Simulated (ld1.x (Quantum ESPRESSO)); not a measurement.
bromine (Br): PAW pseudisation with LDA (PZ), scalar-relativistic reference atom.

The input file (ld1.x (Quantum ESPRESSO) 7.5):

```
&input
   title='Br', zed=35., rel=1, dft='PZ', iswitch=3,
   config='[Ar] 3d10 4s2 4p4.5 4f-2',
   nld=4, rlderiv=2.05, eminld=-7.0, emaxld=5.0, deld=0.02
 /
 &inputp
   pseudotype=3, lpaw=.true., tm=.true., lloc=-1, rcloc=0.95,
   nlcc=.true., new_core_ps=.true., rcore=0.70,
   which_augfun='PSQ', rmatch_augfun_nc=.true.,
   file_pseudopw='Br.UPF', file_wfcaegen='ae.wfc', file_wfcncgen='nc.wfc', file_beta='beta', file_chi='chi', file_wfcusgen='us.wfc'
 /
7
4S  1  0   2.00   0.00  1.10  1.25  0.0
4S  1  0   0.00   1.25  1.10  1.25  0.0
4P  2  1   4.50   0.00  1.40  1.90  0.0
4P  2  1   0.00  -0.60  1.40  1.90  0.0
3D  3  2  10.00   0.00  0.70  0.75  0.0
3D  3  2   0.00  -0.40  0.70  0.75  0.0
4F  4  3  -2.00   0.05  1.50  1.75  0.0
 &test
   configts(1)='3d10 4s2 4p4.5'
 /
```

Command:

```bash
ld1.x < Br.in > Br.out
```

Resulting log (shortened: banner, matrices, multipoles, cross overlaps and the repeated all-electron block are left out):

```
[... start of the log left out ...]
       Zero norm: self consistency problem; state:  2 (l=  0, j=0.0)
       Zero norm: self consistency problem; state:  3 (l=  1, j=0.0)
       Zero norm: self consistency problem; state:  1 (l=  2, j=0.0)
       Zero norm: self consistency problem; state:  2 (l=  0, j=0.0)
       Zero norm: self consistency problem; state:  3 (l=  1, j=0.0)
       Zero norm: self consistency problem; state:  1 (l=  2, j=0.0)
       Zero norm: self consistency problem; state:  2 (l=  0, j=0.0)
       Zero norm: self consistency problem; state:  3 (l=  1, j=0.0)
       Zero norm: self consistency problem; state:  1 (l=  2, j=0.0)
       Zero norm: self consistency problem; state:  2 (l=  0, j=0.0)
       Zero norm: self consistency problem; state:  3 (l=  1, j=0.0)
       Zero norm: self consistency problem; state:  1 (l=  2, j=0.0)
       Zero norm: self consistency problem; state:  2 (l=  0, j=0.0)
       Zero norm: self consistency problem; state:  3 (l=  1, j=0.0)
       Zero norm: self consistency problem; state:  1 (l=  2, j=0.0)
       Zero norm: self consistency problem; state:  2 (l=  0, j=0.0)
       Zero norm: self consistency problem; state:  3 (l=  1, j=0.0)
       Zero norm: self consistency problem; state:  1 (l=  2, j=0.0)
       Zero norm: self consistency problem; state:  2 (l=  0, j=0.0)
       Zero norm: self consistency problem; state:  3 (l=  1, j=0.0)
       Zero norm: self consistency problem; state:  1 (l=  2, j=0.0)
       Zero norm: self consistency problem; state:  2 (l=  0, j=0.0)
       Zero norm: self consistency problem; state:  3 (l=  1, j=0.0)
       Zero norm: self consistency problem; state:  1 (l=  2, j=0.0)
       Zero norm: self consistency problem; state:  2 (l=  0, j=0.0)
       Zero norm: self consistency problem; state:  3 (l=  1, j=0.0)
       Zero norm: self consistency problem; state:  1 (l=  2, j=0.0)
       Zero norm: self consistency problem; state:  2 (l=  0, j=0.0)
       Zero norm: self consistency problem; state:  3 (l=  1, j=0.0)

 %%%%%%%%%%%%%%%%%%%%%%%%%%%%%%%%%%%%%%%%%%%%%%%%%%%%%%%%%%%%%%%%%%%%%%%%%%%%%%
     Error in routine run_pseudo (1):
     Errors in PS-KS equation
 %%%%%%%%%%%%%%%%%%%%%%%%%%%%%%%%%%%%%%%%%%%%%%%%%%%%%%%%%%%%%%%%%%%%%%%%%%%%%%

     stopping ...
```

The run stopped because the pseudo-atom solver did not find the valence states with the expected number of nodes, which is the usual sign of a ghost state.

The run took about 1 s on one core of a shared server CPU.
